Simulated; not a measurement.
Input:
A basis named .json is the Basis Set Exchange file of that set.

Input:
```yaml
crystal:
  periodic: [false, false, false]
  atoms:
    - {symbol: Cd, position_ang: [-0.00000000, -0.00000000, -0.31889748]}
    - {symbol: F, position_ang: [0.00000000, 0.00000000, 1.70078657]}
basis:
  gaussian:
    orbitals: def2-QZVPPD.json
    fitting: {mean_field: def2-universal-jkfit, correlation: def2-QZVPPD-RIFIT.json}
total_charge: -1
magnetization: {spin_polarized: false}
correlation: {method: mp2, electrons: outside_noble_gas}
```

Q: Predict the final energy.

A: -267.17884 Eh (RI-MP2/def2-QZVPPD). The basis has 154 functions.

This state (charge -1, singlet) is run at the relaxed geometry of the species with charge 0 and multiplicity 2.
